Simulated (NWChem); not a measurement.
|  | SMILES | formula | geometry optimised at |
|---|---|---|---|
| A | [SeH]B(C)F | CH4BFSe | PBE0/def2-SVP |
| B | [CH3][BeH] | CH4Be | PBE-D3(BJ)/def2-SVP |
| C | C=C=C[SiH2]Cl | C3H5ClSi | B3LYP/6-31G* (spherical d) |
| D | [OH][AlH][AsH2] | AlAsH4O | PBE0/def2-SVP |

Question: Rank by dipole moment, lowest first, as NWChem gives it at PBE0/pcseg-2. Flexible species stand in one conformer each, which need not be the lowest.

Answer: B (0.58 D), D (1.50 D), A (1.87 D), C (2.19 D)
